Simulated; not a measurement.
The bohrium ion Bh+, configuration [Rn] 5f14 6d4 7s2 (the NIST ground configuration).

All-electron calculation, Dirac Kohn-Sham, B86b exchange with PBE correlation, spin-unpolarised, spherical densities, point nucleus; open shells fill j = l - 1/2 first. Program: a radial shooting solver on a logarithmic mesh with Libxc functionals.

Energy parts (eV):
total: -1139818.05
kinetic: 1575325.00
electron-nucleus: -3109003.91
Hartree: 411400.76
exchange-correlation: -17539.90

Orbitals (lengths in bohr, moments of r in powers of bohr; r(max) is where P^2 peaks):
orbital  occ.  eigenvalue (eV)    r(max)
1s1/2       2        -170186.8  0.005883
2s1/2       2        -33829.22   0.03760
2p1/2       2        -32727.70   0.02535
2p3/2       4        -24305.96   0.03652
3s1/2       2        -8940.851    0.1077
3p1/2       2        -8450.131   0.09868
3p3/2       4        -6434.221    0.1204
3d3/2       4        -5725.239   0.09143
3d5/2       6        -5363.079   0.09686
4s1/2       2        -2486.262    0.2386
4p1/2       2        -2257.843    0.2337
4p3/2       4        -1694.292    0.2740
4d3/2       4        -1354.414    0.2601
4d5/2       6        -1259.587    0.2707
4f5/2       6        -812.3549    0.2230
4f7/2       8        -785.0233    0.2276
5s1/2       2        -615.7233    0.4792
5p1/2       2        -518.2700    0.4866
5p3/2       4        -363.4778    0.5641
5d3/2       4        -226.0163    0.5884
5d5/2       6        -203.7061    0.6113
6s1/2       2        -105.9979    0.9754
6p1/2       2         -74.1745     1.040
6p3/2       4         -46.4039     1.246
5f5/2       6         -46.3302    0.6807
5f7/2       8         -42.2525    0.6948
7s1/2       2         -14.7320     2.371
6d3/2       4         -13.5449     1.591
6d5/2       0         -11.7479     1.695

The highest occupied level is 6d3/2 at -13.545 eV. Summed over all electrons, <r^2> = 71.41 bohr^2, which gives a Langevin (diamagnetic) susceptibility term of -56.6 x 10^-6 cm^3/mol.

The run behind this took 0.27 s (wall time) on one thread (processor not recorded).
